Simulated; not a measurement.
The numbers below are computed, except where a source is named.
Task: The mean radii <r> (bohr) of the occupied orbitals of an atom or ion are listed with their occupations. Level of theory: Dirac Kohn-Sham, PBE, spin-unpolarised, spherical densities, point nucleus (a radial shooting solver on a logarithmic mesh with Libxc functionals).

orbital  occ.      <r>
1s1/2       2  0.01216
2s1/2       2  0.05020
2p1/2       2  0.04023
2p3/2       4  0.05148
3s1/2       2   0.1313
3p1/2       2   0.1228
3p3/2       4   0.1430
3d3/2       4   0.1227
3d5/2       6   0.1285
4s1/2       2   0.2835
4p1/2       2   0.2808
4p3/2       4   0.3193
4d3/2       4   0.3133
4d5/2       6   0.3243
4f5/2       6   0.3076
4f7/2       8   0.3129
5s1/2       2   0.5780
5p1/2       2   0.5964
5p3/2       4   0.6777
5d3/2       4   0.7431
5d5/2       6   0.7711
6s1/2       2    1.279
6p1/2       2    1.428
6p3/2       4    1.700
5f5/2       6    1.129
5f7/2       5    1.172

Name the element and its charge. Open shells, if any, fill j = l - 1/2 first.

Result: Z = 99, einsteinium, charge +2: Es2+ in [Rn] 5f11. The 1s radius gives Z: for a bare nucleus <r> = (2 gamma + 1)/(2Z) with gamma = sqrt(1 - (Z/c)^2), 0.01203 bohr for Z = 99, and screening makes it slightly larger (0.01216 here). The occupations add up to 97, and the charge is Z minus that.

The calculation behind this took 0.29 s of wall time on one thread (processor not recorded).
